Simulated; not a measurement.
Reaction (substitution at a C–O bond): `C=COC=O` + `N[SiH2][AlH2]` → `C=CN[SiH2][AlH2]` + `O=CO`

Computed with an electronic-structure code on PBE0-D4/def2-TZVP structures; ΔE is electronic, products minus reactants. CCSD(T)/CBS is the MP2 limit (def2-TZVPP, def2-QZVPP) plus CCSD(T) − MP2 in def2-TZVPP, frozen cores. This one scheme is used for every species. DFT in def2-TZVPP. B3LYP here is the variant with VWN-RPA as its local correlation; programs differ in this. One conformer a species, not always the lowest.

**Question.** Is it downhill or uphill in electronic energy at CCSD(T)/CBS, and by how much? (Estimate.)

**Answer.** The program gave: Downhill: ΔE = -94.6 kJ/mol.

**Question.** What do these levels give: PBE-D4, r2SCAN-D4, PBE0-D4, B3LYP-D4, ωB97M-V, B2PLYP, HF/def2-TZVPP, MP2/def2-TZVPP, SCS-MP2/def2-TZVPP, MP2/def2-QZVPP, SCS-MP2/def2-QZVPP, CCSD/CBS(def2)? (Best estimate.)

**Answer.** The calculation gave: PBE-D4 -114.1, r2SCAN-D4 -111.7, PBE0-D4 -112.1, B3LYP-D4 -94.3, ωB97M-V -103.6, B2PLYP -90.9, HF/def2-TZVPP -63.4, MP2/def2-TZVPP -104.7, SCS-MP2/def2-TZVPP -92.3, MP2/def2-QZVPP -103.0, SCS-MP2/def2-QZVPP -90.6, CCSD/CBS(def2) -87.5 kJ/mol.

Largest T1 diagnostic among the species: 0.016.

The D4 term adds −11.1 kJ/mol with B3LYP and −5.8 kJ/mol with PBE0; it sums over pairs of atoms, weighted by their polarisabilities, and B3LYP, whose exchange is more repulsive, gets the larger term. In def2-TZVPP, CCSD(T) changes the Hartree–Fock value by −33.3 kJ/mol (the triples alone add −7.1 kJ/mol) and MP2 changes it by −41.3 kJ/mol.

Wall times of runs on species here (5 to 13 atoms): PBE-D4/def2-TZVPP single point (4 runs), 1.2 to 2.9 s each on 2 to 4 threads; r2SCAN-D4/def2-TZVPP single point (4 runs), 2 to 6 s each on 2 to 4 threads; PBE0-D4/def2-TZVP relaxation (4 runs), 11 to 30 s each on 2 to 4 threads; CCSD(T)/def2-QZVPP single point, 8 min on 2 threads. They ran on various AMD EPYC and Arm Neoverse processors. The hosts were shared, so the times are rough. The program was a development build.
